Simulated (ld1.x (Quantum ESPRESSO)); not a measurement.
## Np (Z = 93), TM: configuration errors across variants

ld1.x (Quantum ESPRESSO) 7.5 input, shortened:

```
&input
   title='Np', zed=93., rel=1, dft='PZ', iswitch=3,
   config='[Rn] 5f4 6d1 7s0.5 7p0'
 /
 &inputp
   pseudotype=2, tm=.true., lloc=0,
   nlcc=.false.
 /
4
6P  2  1   6.00   0.00  2.80  2.80  0.0
6D  3  2   1.00   0.00  3.35  3.35  0.0
5F  4  3   4.00   0.00  1.60  1.60  0.0
6S  1  0   2.00   0.00  2.60  2.60  0.0
 &test
   configts(1)='5f4 6s2 6p6 6d1 7s0.5 7p0'
 /
```

Occupied shells without a wave of their own: 7s. They enter only through the test configuration that unscreens the potential.

All-electron excitation energies from the reference (eV): (1) 5f4 6s2 6p6 6d1 7s1 7p0 -5.565; (2) 5f4 6s2 6p6 6d1 7s0 7p0 6.992; (3) 5f4 6s2 6p6 6d0 7s0 7p0 25.567; (4) 5f5 6s2 6p6 6d1 7s0 7p0 -4.997; (5) 5f4 6s2 6p5 6d1 7s2 7p0 15.986; (6) 5f4 6s2 6p6 6d1 7s0.5 7p0 spin -2.629.

Spin tests fill each open shell by Hund’s rule, majority spin first.

For the base: The 7s level has no wave, so the channel is fitted at the deeper level alone: the likely source of the large errors.

On the changes marked as counting shells twice: ld1.x takes every shell without a wave as core, so the model core holds the marked electrons as well and exchange and correlation see them twice. This cancels in the reference configuration, but the file is broken for other ones, and its errors say nothing about a proper core correction.

Tests that are not counted but printed errors over 1 eV. “base”: 5f4 6s2 6p6 6d1 7s2 7p0 (spin-polarised) (solver errors, printed error -1619 eV); 5f4 6s2 6p6 6d1 7s2 7p0 (solver errors, printed error -1615 eV); 1 more. “core correction a·sin(br)/r model core inside 0.76 bohr (7s counted twice)”: 5f4 6s2 6p6 6d1 7s2 7p0 (spin-polarised) (solver errors, printed error -1638 eV); 5f4 6s2 6p6 6d1 7s2 7p0 (solver errors, printed error -1637 eV); 1 more. “core correction a·sin(br)/r model core inside 0.94 bohr (7s counted twice)”: 5f4 6s2 6p6 6d1 7s2 7p0 (spin-polarised) (pseudo-atom not self-consistent, printed error -1639 eV); 5f4 6s2 6p6 6d1 7s2 7p0 (pseudo-atom not self-consistent, printed error -1634 eV); 1 more. “core correction a·sin(br)/r model core inside 1.18 bohr (7s counted twice)”: 5f4 6s2 6p6 6d1 7s2 7p0 (spin-polarised) (solver errors, printed error -1637 eV); 5f4 6s2 6p6 6d1.5 7s1.5 7p0 (solver errors, printed error -1633 eV); 1 more. “core correction a·sin(br)/r model core inside 1.62 bohr (7s counted twice)”: 5f4 6s2 6p6 6d1 7s2 7p0 (spin-polarised) (solver errors, printed error -1631 eV); 5f4 6s2 6p6 6d1.5 7s1.5 7p0 (pseudo-atom not self-consistent, printed error -1628 eV); 1 more.

The file “base” misses its own reference levels by 5.4 eV. The file “core correction a·sin(br)/r model core inside 0.76 bohr (7s counted twice)” misses its own reference levels by 5.5 eV. The file “core correction a·sin(br)/r model core inside 0.94 bohr (7s counted twice)” misses its own reference levels by 5.5 eV. The file “core correction a·sin(br)/r model core inside 1.18 bohr (7s counted twice)” misses its own reference levels by 5.5 eV. The file “core correction a·sin(br)/r model core inside 1.62 bohr (7s counted twice)” misses its own reference levels by 5.5 eV. The file “core correction a·sin(br)/r model core inside 1.92 bohr (7s counted twice)” misses its own reference levels by 5.5 eV.

Errors AE − PS in meV (a dash: test not solved or not reliable):

```tsv
change	(1)	(2)	(3)	(4)	(5)	(6)	bound ghosts
base	-2389	+3073	+2437	+4087	-10690	+2320	not determined
core correction a·sin(br)/r model core inside 0.76 bohr (7s counted twice)	-2462	+3106	+2359	+4115	-10955	+23	not determined
core correction a·sin(br)/r model core inside 0.94 bohr (7s counted twice)	-2462	+3106	+2359	+4115	-10955	+62	not determined
core correction a·sin(br)/r model core inside 1.18 bohr (7s counted twice)	-2462	+3106	+2359	+4117	-10956	+352	not determined
core correction a·sin(br)/r model core inside 1.62 bohr (7s counted twice)	-2463	+3109	+2361	+4126	-10957	+1646	not determined
core correction a·sin(br)/r model core inside 1.92 bohr (7s counted twice)	-2464	+3110	+2362	+4131	-10956	+2131	not determined
```

Question: Give the same row for: core correction a·sin(br)/r model core inside 1.42 bohr (7s counted twice).

Answer: -2463, +3108, +2360, +4121, -10956, +1023; bound ghosts: not determined. Not counted: 5f4 6s2 6p6 6d1 7s2 7p0 (spin-polarised) (solver errors, printed error -1635 eV); 5f4 6s2 6p6 6d1.5 7s1.5 7p0 (solver errors, printed error -1632 eV); 1 more. ld1.x takes every shell without a wave as core, so the model core holds the 7s electrons as well and exchange and correlation see them twice. This cancels in the reference configuration, but the file is broken for other ones, and its errors say nothing about a proper core correction.

Timing: 7 timed runs behind this took 4.2 to 11 s of wall time each (median 5.3 s), on one thread (processor not recorded).
